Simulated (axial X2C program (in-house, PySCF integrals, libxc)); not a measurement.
## What spin–orbit coupling does to EsB⁺

Computed with an in-house relativistic program for diatomic molecules. Spin-free means the one-electron spin-free X2C Hamiltonian; two-component (2c) means X2C with spin–orbit coupling and atomic mean-field two-electron Coulomb and Gaunt terms, so the difference of the two also holds small scalar two-electron terms. Basis: Es dyall-v3z [15s17p11d8f4g], B dyall-v3z [7s6p2d1f] (cores contracted in-house); Gaussian nuclei, density fitting, unrestricted open shells. Masses: Es 252.083 u, B 11.009 u.

Spin-free state: M_S = 5/2, Λ = 2 (beyond evenly filled blocks: σα, π+α, 2 × π-α, φ+α, φ+β, φ-α); fragments Es+ + B.

| level | Re (Å) | ωe (cm⁻¹) | De (eV) | μ (D) |
| --- | --- | --- | --- | --- |
| PBE0 | 2.558 | 365.6 | 0.817 | -2.21 |
| TPSSh | 2.552 | 376.2 | 0.814 | -2.25 |

Dipoles are positive if B is the positive end and refer to the centre of mass.

Two-component determinant lowest at the distance of the search:

Ω = 13/2 (⟨Sz⟩ = 2.34, ⟨Lz⟩ = 4.16 at PBE0); fragments Es+ + B.

```json
{"level": "PBE0", "Re (Å)": "2.479", "ωe (cm⁻¹)": "370.2", "μ (D)": "-2.09"}
{"level": "TPSSh", "Re (Å)": "2.456", "ωe (cm⁻¹)": "375.4", "μ (D)": "-2.13"}
```

(1) From the two tables, how do the constants change at the PBE0 level (2c against spin-free)?

The state is a single determinant with fixed occupations, the lowest that a limited PBE0 search found. De is counted from the lowest determinant-based energies of the atoms at the same level, without counterpoise correction. De is not given where an atomic determinant may have missed its ground term or J level, or where the truncated virtual space spoils (T). Density functionals use the spin component along the axis (collinear). Other states lie close and PBE0, whose exact exchange favours high spin, may order them wrongly; the determinant shown need not be the ground state. The nearest other spin-free determinant of the search, M_S = 5/2, Λ = 4, lies 0.000 eV up at the distance of the search. Without a current term, density functionals place determinants with orbital angular momentum somewhat too high. With several unpaired electrons one determinant need not be a pure state. The stretched end of a curve changes character and is left out.

## Answers

(1) At the PBE0 level Re decreases by 0.079 Å and ωe increases by 4.6 cm⁻¹. The two determinants differ in configuration, so these shifts compare two states and are not the spin–orbit effect on one state.

Time and hardware: 4 timed runs behind this (inputs of 2 atoms) needed 28 s to 2.4 min of wall time each, on one thread (processor not recorded).
